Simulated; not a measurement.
Species: Es95+. Configuration: [He] 2s2. All-electron calculation, Dirac Kohn-Sham, PBE, spin-unpolarised, spherical densities, finite nucleus; Fermi nuclear charge, rms radius 5.85 fm (estimated from 0.836 A^(1/3) + 0.57 fm). Program: a radial shooting solver on a logarithmic mesh with Libxc functionals.

Unscreened Slater integrals over Kohn-Sham orbitals (eV). Large and small components are both included. Empty in this configuration: 2p1/2.

F0(2s1/2,2s1/2): 511.18
F0(2s1/2,1s1/2): 760.11
G0(2s1/2,1s1/2): 109.15
F0(2s1/2,2p1/2): 561.98
G1(2s1/2,2p1/2): 265.24
F0(1s1/2,1s1/2): 2162.8
F0(1s1/2,2p1/2): 919.62
G1(1s1/2,2p1/2): 140.57
F0(2p1/2,2p1/2): 650.06

Timing: the run behind this took 0.03 s of wall time on one thread (processor not recorded).
